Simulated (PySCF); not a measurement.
Cu(hfac)(C2Me2), C9H7CuF6O2 (singlet state).
SMILES: `C[C]1#[C](C)->[Cu]<-12[O]C(=CC(=[O]->2)C(F)(F)F)C(F)(F)F`

The closed-shell ground state was solved at several levels (PySCF, density fitting, gas phase, non-relativistic). Geometry: PBE0-D3(BJ)/def2-SVP; no solvent, vibrations or thermal averaging.

```csv
level,basis functions,total energy (Eh),HOMO (eV),LUMO (eV),gap (eV),dipole (D)
PBE/pcSseg-1 (pcSseg-2 on Cu),397,-2735.8252,-5.75,-2.85,2.90,4.98
B3LYP/pcSseg-1 (pcSseg-2 on Cu),397,-2737.2361,-6.89,-2.22,4.67,5.22
PBE0/pcSseg-1 (pcSseg-2 on Cu),397,-2735.8028,-7.13,-2.04,5.09,5.26
```

Question: Estimate the row for CAM-B3LYP/def2-SVPD, a basis of 454 functions; the other rows only guide the guess.

Answer: Total energy -2735.9840 Eh, HOMO -8.49 eV, LUMO -1.10 eV, gap 7.39 eV, dipole 5.35 D.

Question: Over all these levels, which gives the widest orbital gap and which the narrowest?

Answer: CAM-B3LYP/def2-SVPD (range-separated hybrid) has the widest, 7.39 eV, and PBE/pcSseg-1 (pcSseg-2 on Cu) (GGA) the narrowest, 2.90 eV. Functional and basis both differ between the two, so the spread mixes both effects.

Question: In the pcSseg-1 (pcSseg-2 on Cu) basis, how does the gap go with the fixed share of exact exchange?

Answer: PBE (0 %) 2.90 eV; B3LYP (20 %) 4.67 eV; PBE0 (25 %) 5.09 eV. Each rise in the share widens the gap here.

Question: How far do the dipole and the HOMO energy spread over the levels?

Answer: The dipole runs from 4.98 to 5.35 D (mean 5.20 D) and the HOMO from -8.49 to -5.75 eV.

Wall times with 25 atoms in the input: B3LYP/pcSseg-1 Cu:pcSseg-2 NMR shielding, 2.4 min; PBE/pcSseg-1 Cu:pcSseg-2 NMR shielding, 3 min; PBE0/pcSseg-1 Cu:pcSseg-2 NMR shielding, 3.3 min; TDDFT CAM-B3LYP/def2-SVPD, 7.1 min. They ran on 2 threads of Intel Xeon Platinum 8488C. This isn't a like-for-like benchmark. The hosts were shared, so the times are rough.
